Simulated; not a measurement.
Reactions of `CCB(S)O[SiH3]`.

Calculated with an electronic-structure code (gas phase, PBE0-D4/def2-TZVP geometries, no zero-point term in ΔE). CBS: MP2 limit from def2 TZ/QZ plus the TZ coupled-cluster correction, frozen cores. This one scheme is used for every species. Functionals use def2-TZVPP. B3LYP here is the variant with VWN-RPA as its local correlation; programs differ in this. For Br, Ga outer-core shells are correlated without core-valence functions, which leaves a few kJ/mol of doubt a bond. Scalar relativity is left out up to krypton. One conformer a species, not always the lowest.

| reaction | PBE0-D4 (kJ/mol) | ωB97M-V (kJ/mol) | B3LYP-D4 (kJ/mol) |
| --- | --- | --- | --- |
| `CCB(S)O[SiH3]` + `[NH2][GaH2]` → `CC[NH][GaH2]` + `[SiH3]OBS` | 73 | 75 | 68 |
| `CCB(S)O[SiH3]` + HBr → `CCB(S)Br` + silanol | 40 | 45 | 50 |
| `CCB(S)O[SiH3]` + HCl → `CCB(S)Cl` + silanol | 33 | 36 | 41 |
| `CCB(S)O[SiH3]` + H₂S → `CCB(S)S` + silanol | 45 | 53 | 56 |
| `CCB(S)O[SiH3]` + silanol → `CCBO[SiH3]` + `O[SiH2]S` | 6 | 4 | 7 |
| `CCB(S)O[SiH3]` + CH₃OH → `COB(S)O[SiH3]` + ethane | -125 | -129 | -132 |
| `CCB(S)O[SiH3]` + H₂ → `CB(S)O[SiH3]` + CH₄ | -77 | -77 | -80 |
| `CCB(S)O[SiH3]` + `C=C[Si](N)(O)F` → `CCB(O)S` + `C=C[Si](N)(F)O[SiH3]` | -18 | -18 | -18 |
| `CCB(S)O[SiH3]` + `BNC` → `BN(C)[SiH3]` + `CCB(O)S` | 49 | 50 | 56 |
| `CCB(S)O[SiH3]` → `[SiH3]OBS` + ethylene | 168 | 154 | 142 |

Problem. Give the CCSD(T)/CBS values in the same order. (Estimate.)

Solution. The program gave: 73, 40, 36, 50, 6, -126, -75, -17, 51, 149 kJ/mol.

Largest T1 diagnostic: 0.014, for `[NH2][GaH2]`.

Wall-clock times of runs on species here (2 to 15 atoms): PBE0-D4/def2-TZVPP single point (25 runs), 0.05 to 6 s each on 2 to 4 threads, plus one NVIDIA H100 GPU for 3 of the runs; PBE0-D4/def2-TZVP vibrational analysis (22 runs), 0.15 s to 5.7 min each on 2 to 4 threads. They ran on various AMD EPYC, Arm Neoverse and Intel Xeon processors (where recorded). Some hosts and some GPUs were shared with other jobs. The program was a development build.
